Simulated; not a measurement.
## Abstraction of H: C3H6O2 + B(CH2)(CH3)(NH2) → C3H5O2 + B(CH3)2(NH2)

Species: C3H6O2 (methyl acetate) `COC(C)=O`, singlet; B(CH2)(CH3)(NH2), doublet; C3H5O2 `[CH2]OC(C)=O`, doublet; B(CH3)2(NH2), singlet. A radical takes H: the energy is the difference in strength between two C–H bonds in different surroundings.

Shapes, held fixed at every level: PBE0-D4/def2-TZVP. Flexible molecules stand in one conformer, not always the lowest. Programs: an electronic-structure code. The zero-point and thermal change to 298 K, harmonic and unscaled (PBE0-D4/def2-TZVP), is -4.3 kJ/mol.

```csv
level,kind,ΔH(298 K) (kJ/mol),less CCSD(T)/CBS estimate,core time (sum over the molecules)
MP2/def2-TZVPP,perturbation theory,+8.6,-0.2,–
HF/def2-SVP,Hartree–Fock,+18.8,+10.0,–
PBE-D4/def2-TZVPP,GGA,-0.9,-9.7,41 s
B3LYP-D4/def2-TZVPP,global hybrid,+5.1,-3.7,65 s
wB97M-V/def2-TZVPP,range-separated hybrid,+5.5,-3.3,2.6 min
wB97X-V/def2-TZVPP,range-separated hybrid,+5.5,-3.3,2 min
B2PLYP/def2-TZVPP,double hybrid,+6.7,-2.1,82 s
CCSD(T)/CBS estimate,coupled cluster or CI,+8.8,0.0,2 h
```

The highest level, CCSD(T)/CBS estimate, gives ΔH(298 K) = +8.8 kJ/mol; the levels span -0.9 to +18.8. They disagree on the sign: 7 of 8 are positive. The column of differences is taken from that level and isn't an error. No measured value is set beside it here. Open shells run unrestricted. The CBS estimate extrapolates MP2 from def2-TZVPP and def2-QZVPP and adds CCSD(T) − MP2 in the triple-zeta set, cores frozen. Core time is wall time times threads, on shared x86 and Arm servers, and rough.

Timing: 32 of the runs behind this (inputs of 10 to 12 atoms) took 2.2 s to 16 min of wall time each (median 8 s), on 2 to 4 threads of AMD EPYC 7B13 or Arm Neoverse V1 (where recorded). Of these: PBE-D4/def2-TZVPP single point (4 runs), 2.2 to 4 s each; CCSD(T)/def2-TZVPP single point (4 runs), 93 s to 16 min each. This isn't a like-for-like benchmark. Some hosts were shared, and the program was a development build.
